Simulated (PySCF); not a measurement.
Compound: MoCp(NO)2(CN), C₆H₅MoN₃O₂ (singlet state).
Geometry (PBE0-D3(BJ)/def2-SVP, Å), atoms numbered from 1 in this order:
```
atom  x, y, z in Å
Mo1    0.0788    0.2187   -0.7268
C2     0.8139   -1.0311    1.1504
C3    -0.5914   -1.2094    1.0701
C4    -1.2158    0.0509    1.2547
C5    -0.1883    1.0206    1.4569
C6     1.0641    0.3529    1.3927
H7     1.5645   -1.8139    1.0502
H8    -1.1011   -2.1480    0.8588
H9    -2.2885    0.2396    1.2482
H10   -0.3384    2.0841    1.6397
H11    2.0434    0.8138    1.5174
N12    1.5873    0.3670   -1.7235
O13    2.6022    0.4937   -2.2607
N14   -0.7262    1.5875   -1.6029
O15   -1.2355    2.5177   -2.0611
C16   -0.7966   -1.3263   -1.8250
N17   -1.3009   -2.2185   -2.3790
```

The calculation used PBE0-D3(BJ)/def2-SVP geometry optimisation, gas phase, def2 core potentials past Kr (PySCF 2.14.0).

Masses are those of the commonest isotopes; rigid-rotor values at the optimised geometry. The values belong to one conformer.

**Question.** Give the principal moments of inertia and the rotational constants in GHz.

**Answer.** Ia = 539.64, Ib = 670.02, Ic = 697.48 u·Å²; 505379 MHz·u·Å²/I gives 936.5, 754.3 and 724.6 MHz, that is A = 0.9365, B = 0.7543, C = 0.7246 GHz.

**Question.** What kind of rotor is it?

**Answer.** An asymmetric top; Ray's κ = -0.720.

**Question.** What does the inertial defect say?

**Answer.** Not planar: Δ = Ic − Ia − Ib = -512.18 u·Å². For a rigid frame Δ = −2 Σ m c², so Σ m c² = 256.09 u·Å² lies off the ab plane: 13.30 from hydrogen and 242.78 from heavier atoms. The atom farthest from that plane is 2.19 Å away.

**Question.** Give the other two planar moments, Paa and Pbb, and the rms extents of the mass along the axes.

**Answer.** Paa = Σ m a² = (Ib + Ic − Ia)/2 = 413.93 and Pbb = Σ m b² = (Ia + Ic − Ib)/2 = 283.55 u·Å². With the mass M = 248.94 u, the rms extents √(P/M) along a, b and c are 1.29, 1.07, 1.01 Å.

**Question.** List the rotational levels J(Ka,Kc) to J = 2 (K).

**Answer.** Above 0(0,0), as E/k:
J = 1: 1(0,1) 0.071, 1(1,1) 0.080, 1(1,0) 0.081
J = 2: 2(0,2) 0.213, 2(1,2) 0.220, 2(1,1) 0.225, 2(2,1) 0.251, 2(2,0) 0.251
Those of J = 1 are B + C, A + C and A + B.

**Question.** Which lines would a microwave search look for?

**Answer.** The dipole components are |μa| = 4.43 D, |μb| = 5.23 D, |μc| = 0.05 D. The squared components, which scale the intensities, stand as 0.72 : 1.00 : 0.00 (a : b : c). Some lines, for components of 0.1 D or more:

```tsv
type	branch	J(Ka,Kc)	MHz	lower level (cm⁻¹)
b	Q	4(1,3) ← 4(0,4)	384	0.492
b	Q	2(2,1) ← 2(1,2)	636	0.153
b	Q	4(2,3) ← 4(1,4)	745	0.495
b	Q	4(3,1) ← 4(2,2)	950	0.521
b	Q	3(3,0) ← 3(2,1)	971	0.323
a	R	1(0,1) ← 0(0,0)	1479	0.000
b	R	2(2,0) ← 1(1,1)	3567	0.055
b	R	3(1,2) ← 2(2,1)	3932	0.174
a	R	3(1,2) ← 2(1,1)	4479	0.156
b	R	3(1,3) ← 2(0,2)	4546	0.148
b	R	4(2,2) ← 3(3,1)	4973	0.355
b	R	3(2,1) ← 2(1,2)	5089	0.153
b	R	3(3,1) ← 2(2,0)	5421	0.174
a	R	4(0,4) ← 3(0,3)	5884	0.295
a	R	4(2,3) ← 3(2,2)	5913	0.322
a	R	4(3,1) ← 3(3,0)	5923	0.355
b	R	4(1,4) ← 3(0,3)	5972	0.295
b	R	4(3,2) ← 3(2,1)	6892	0.323
```

**Question.** Estimate the classical rotational partition function at 100 K, 200 K and 298.15 K.

**Answer.** Point group Cs, symmetry number σ = 1; q = (√π/σ)·√((kT/h)³/(ABC)), k/h = 20836.6 MHz/K: 236000 at 100 K, 666000 at 200 K, 1210000 at 298.15 K.

Not checked by PBE0-D3(BJ)/def2-SVP frequencies. These are rigid-rotor constants of the computed structure; measured ground-state constants (B0) also hold zero-point vibration. Quadrupole hyperfine structure (14N) is left out.

On one thread, Arm Neoverse V2 (aarch64), no GPU, shared host, this took 9.3 min of wall time and 1.1 GiB of memory at its peak. This is the geometry optimisation.
